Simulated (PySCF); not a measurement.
Isomers of C5H12Si, mass 100.071 u with the commonest isotopes. Method used: PBE0-D3(BJ)/def2-SVP geometry optimisation, gas phase in PySCF. One conformer each, none proved a minimum here; rigid rotors.

Question: Order these by radius of gyration √(Σ m r²/M), largest first.
A. `[SiH3:1][CH:2]1[CH2:3][CH2:4][CH2:5][CH2:6]1` with Si1–C2–C3–C4 167°, C2–C3–C4–C5 -31°, C3–C4–C5–C6 8°, C4–C5–C6–C2 18°
B. `[CH3:1][C@H:2]1[CH2:3][C@H:4]([SiH3:5])[CH2:6]1` with C1–C2–C3–C4 140°, C2–C3–C4–Si5 100°, C3–C4–C6–C2 17°, C1–C2–C6–C4 -140°
C. `[CH3:1][CH2:2][CH2:3][C@@H:4]1[CH2:5][SiH2:6]1` with C1–C2–C3–C4 179°, C2–C3–C4–C5 -74°
D. `[CH2:1]=[CH:2][CH2:3][CH2:4][CH2:5][SiH3:6]` with C1–C2–C3–C4 121°, C2–C3–C4–C5 179°, C3–C4–C5–Si6 178°

Answer: D (2.485 Å), C (2.159 Å), B (1.940 Å), A (1.890 Å).

Question: Order these by out-of-plane moment Σ m c² = (Ia + Ib − Ic)/2, largest first.
A. `[CH3:1][C@H:2]1[CH2:3][C@H:4]([SiH3:5])[CH2:6]1` with C1–C2–C3–C4 140°, C2–C3–C4–Si5 100°, C3–C4–C6–C2 17°, C1–C2–C6–C4 -140°
B. `[CH3:1][CH2:2][CH2:3][C@@H:4]1[CH2:5][SiH2:6]1` with C1–C2–C3–C4 179°, C2–C3–C4–C5 -74°
C. `[CH2:1]=[CH:2][CH2:3][CH2:4][CH2:5][SiH3:6]` with C1–C2–C3–C4 121°, C2–C3–C4–C5 179°, C3–C4–C5–Si6 178°
D. `[SiH3:1][CH:2]1[CH2:3][CH2:4][CH2:5][CH2:6]1` with Si1–C2–C3–C4 167°, C2–C3–C4–C5 -31°, C3–C4–C5–C6 8°, C4–C5–C6–C2 18°

Answer: A (29.45 u·Å²), B (18.60 u·Å²), C (16.66 u·Å²), D (14.05 u·Å²).

Question: Order these by rotational constant B, smallest first.
A. `[CH3:1][C@H:2]1[CH2:3][C@H:4]([SiH3:5])[CH2:6]1` with C1–C2–C3–C4 140°, C2–C3–C4–Si5 100°, C3–C4–C6–C2 17°, C1–C2–C6–C4 -140°
B. `[CH2:1]=[CH:2][CH2:3][CH2:4][CH2:5][SiH3:6]` with C1–C2–C3–C4 121°, C2–C3–C4–C5 179°, C3–C4–C5–Si6 178°
C. `[CH2:1]=[CH:2][CH2:3][SiH2:4][CH2:5][CH3:6]` with C1–C2–C3–Si4 105°, C2–C3–Si4–C5 -59°, C3–Si4–C5–C6 -59°
D. `[CH3:1][CH2:2][CH2:3][C@@H:4]1[CH2:5][SiH2:6]1` with C1–C2–C3–C4 179°, C2–C3–C4–C5 -74°
E. `[SiH3:1][CH:2]1[CH2:3][CH2:4][CH2:5][CH2:6]1` with Si1–C2–C3–C4 167°, C2–C3–C4–C5 -31°, C3–C4–C5–C6 8°, C4–C5–C6–C2 18°

Answer: B (856.8 MHz), D (1189 MHz), A (1521 MHz), E (1757 MHz), C (1910 MHz).

```csv
SMILES,point group,Ia (u·Å²),Ib (u·Å²),Ic (u·Å²),κ,μa (D),μb (D),μc (D)
C[C@H]1C[C@H]([SiH3])C1,Cs,73.85,332.33,347.28,-0.98,0.91,0.00,0.38
C=CCCC[SiH3],C1,44.84,589.83,601.35,-1.00,0.41,0.49,0.07
[SiH3]C1CCCC1,near Cs,83.82,287.67,343.39,-0.87,0.94,0.01,0.23
C=CC[SiH2]CC,C1,147.68,264.60,352.99,-0.52,0.09,0.37,0.07
CCC[C@@H]1C[SiH2]1,C1,60.20,424.98,447.97,-0.98,0.20,0.05,0.11
```

Run times: 5 timed runs behind this (PBE0-D3(BJ)/def2-SVP geometry optimisation; inputs of 18 atoms) needed 46 s to 2.8 min of wall time each (median 87 s), on one thread of various Arm Neoverse and Intel Xeon processors. The hosts were shared with other jobs.
